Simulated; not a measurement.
Start from `[OH][AlH][CH2][SeH]` and change one atom or group to get `[OH][AlH][CH2]O[SiH3]`.

PBE0-D4/def2-TZVP geometries, multiplicity 1. Each molecule was computed in one conformer, which needn't be the lowest.

Scalar relativity is left out up to krypton.

| property | `[OH][AlH][CH2][SeH]` |
| --- | --- |
| LUMO energy (ωB97M-V/def2-TZVPP) / eV | 1.26 |
| HOMO energy (ωB97M-V/def2-TZVPP) / eV | -9.00 |
| HOMO–LUMO gap (PBE/def2-TZVPP) / eV | 4.41 |
| size of the dipole moment (ωB97M-V/def2-TZVPP) / D | 0.79 |
| HOMO–LUMO gap (B3LYP/def2-TZVPP) / eV | 5.95 |
| LUMO energy (B3LYP/def2-TZVPP) / eV | -0.70 |

Problem. What does the change do to each property? (An estimate is asked.)

Solution. Computed: 
```json
{"property": "LUMO energy (ωB97M-V/def2-TZVPP) / eV", "`[OH][AlH][CH2]O[SiH3]`": "1.01", "shift": "-0.25"}
{"property": "HOMO energy (ωB97M-V/def2-TZVPP) / eV", "`[OH][AlH][CH2]O[SiH3]`": "-9.62", "shift": "-0.62"}
{"property": "HOMO–LUMO gap (PBE/def2-TZVPP) / eV", "`[OH][AlH][CH2]O[SiH3]`": "4.41", "shift": "0.00"}
{"property": "size of the dipole moment (ωB97M-V/def2-TZVPP) / D", "`[OH][AlH][CH2]O[SiH3]`": "0.90", "shift": "0.11"}
{"property": "HOMO–LUMO gap (B3LYP/def2-TZVPP) / eV", "`[OH][AlH][CH2]O[SiH3]`": "6.22", "shift": "0.27"}
{"property": "LUMO energy (B3LYP/def2-TZVPP) / eV", "`[OH][AlH][CH2]O[SiH3]`": "-0.93", "shift": "-0.23"}
```

With PBE0 the HOMO falls by 0.48 eV and the LUMO falls by 0.31 eV, so the gap widens by about 0.17 eV. PBE moves the HOMO by -0.29 eV and ωB97M-V by -0.62 eV. Dipoles are sizes alone; their direction can turn.

B3LYP here is the variant with VWN-RPA as its local correlation; programs differ in this.

Spin–orbit coupling is left out; it splits and shifts lone-pair levels of the heavy atoms by tenths of an eV.

Positive LUMOs are unbound, so they and the gaps depend on the basis.

Wall-clock times of runs on species here (9 to 12 atoms): PBE0-D4/def2-TZVPP single point (2 runs), 2.5 to 2.9 s each; B97M-V/def2-TZVPP single point, 8.5 s; wB97M-V/def2-TZVPP single point (2 runs), 9.5 to 15 s each; PBE0-D4/def2-TZVP relaxation (2 runs), 23 to 34 s each; PBE0-D4/def2-TZVP vibrational analysis, 2 min. They ran on 4 threads of AMD EPYC 7B13 or Arm Neoverse V1 (where recorded). Some hosts were shared with other jobs. The program was a development build.
